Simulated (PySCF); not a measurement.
Job file and geometry (Å, from GFN2-xTB) of an NMR shielding run on SMILES C=C1C[Si@](O)(CC)O1, C5H10O2Si, GIAO PBE0/pcSseg-1 NMR shielding, non-relativistic, gas phase (PySCF 2.14.0, density-fitted response routines); density fitting, a coarse starting grid and PySCF grid level 2 are the driver's defaults:

```
$ OMP_NUM_THREADS=1 python probes_run.py task.json out

{"job": {"kind": "nmr", "xc": "PBE0", "basis": "pcSseg-1"}, "charge": 0, "multiplicity": 1}
C     -3.138896     0.536371     1.188599
C     -1.935453     0.475876     0.658899
C     -1.425219    -0.070900    -0.646290
Si     0.273400     0.475730     0.051888
O      1.062601     1.736085    -0.605254
C      1.595504    -0.777718     0.550883
C      2.606526    -1.018599    -0.563528
O     -0.787099     0.955487     1.269001
H     -3.302397     0.969632     2.158088
H     -3.989525     0.149855     0.659013
H     -1.632000    -1.129431    -0.773749
H     -1.816508     0.461297    -1.510147
H      0.648482     2.593649    -0.683551
H      2.118822    -0.400441     1.429874
H      1.139570    -1.724617     0.840809
H      2.122771    -1.457370    -1.432041
H      3.395021    -1.690904    -0.231314
H      3.055642    -0.077682    -0.866144
```

Q: Write the output of this run.

A: 
```
coarse grid: 15432 points
cycle   1  E = -635.7384332605  dE =  1.156e+00  |g| = 9.668e-01  |ddm| = 3.863e+00
cycle   2  E = -635.5752929873  dE =  1.631e-01  |g| = 1.365e+00  |ddm| = 1.887e+00
cycle   3  E = -635.9119059886  dE = -3.366e-01  |g| = 1.536e-01  |ddm| = 1.276e+00
cycle   4  E = -635.9168178912  dE = -4.912e-03  |g| = 4.008e-02  |ddm| = 1.519e-01
cycle   5  E = -635.9171129214  dE = -2.950e-04  |g| = 1.899e-02  |ddm| = 4.552e-02
cycle   6  E = -635.9171844389  dE = -7.152e-05  |g| = 4.336e-03  |ddm| = 1.915e-02
cycle   7  E = -635.9171882352  dE = -3.796e-06  |g| = 8.295e-04  |ddm| = 3.767e-03
final grid: 144104 points
cycle   8  E = -635.9848722296  dE = -2.726e-05  |g| = 1.234e-02  |ddm| = 2.553e-02
cycle   9  E = -635.9848357073  dE =  3.652e-05  |g| = 1.860e-02  |ddm| = 2.307e-02
cycle  10  E = -635.9849030955  dE = -6.739e-05  |g| = 1.762e-03  |ddm| = 1.493e-02
cycle  11  E = -635.9849037240  dE = -6.285e-07  |g| = 2.836e-04  |ddm| = 1.655e-03
cycle  12  E = -635.9849037342  dE = -1.012e-08  |g| = 1.722e-04  |ddm| = 3.150e-04
cycle  13  E = -635.9849037404  dE = -6.216e-09  |g| = 3.024e-05  |ddm| = 1.483e-04
cycle  14  E = -635.9849037406  dE = -2.062e-10  |g| = 9.002e-06  |ddm| = 3.644e-05
converged SCF energy = -635.9849037406

GIAO shielding tensors (ppm)
atom      isotropic    diamagn.    paramagn.     s11        s22        s33       span
  0 C       98.116     253.305    -155.188      3.642    131.254    159.452    155.809
  1 C       23.049     261.994    -238.945    -83.986     48.647    104.486    188.472
  2 C      157.930     258.377    -100.446    127.362    161.764    184.666     57.304
  3 Si     346.933     879.793    -532.860    313.824    322.861    404.115     90.291
  4 O      272.541     389.225    -116.684    244.606    278.573    294.445     49.839
  5 C      174.834     255.831     -80.997    168.045    173.683    182.775     14.730
  6 C      179.290     245.790     -66.499    172.685    177.611    187.576     14.891
  7 O       99.493     400.539    -301.046     -4.477    133.889    169.067    173.544
  8 H       26.962      30.101      -3.139     23.931     24.930     32.026      8.095
  9 H       27.591      30.216      -2.625     25.230     25.820     31.723      6.493
 10 H       29.403      33.514      -4.112     26.147     28.240     33.821      7.674
 11 H       29.388      32.460      -3.072     26.284     27.789     34.089      7.804
 12 H       29.066      31.324      -2.257     21.379     23.435     42.385     21.006
 13 H       30.717      31.414      -0.697     26.259     29.212     36.680     10.421
 14 H       30.964      33.217      -2.253     26.322     29.601     36.968     10.646
 15 H       30.884      29.879       1.005     26.369     29.375     36.909     10.540
 16 H       30.484      27.093       3.391     25.300     27.800     38.351     13.050
 17 H       30.426      28.822       1.605     24.920     30.170     36.190     11.270
```

Size and cost of the density-fitted run: 193 basis functions, 65 s wall time on 1 thread of an AMD EPYC, shared host; peak memory 0.85 GiB.
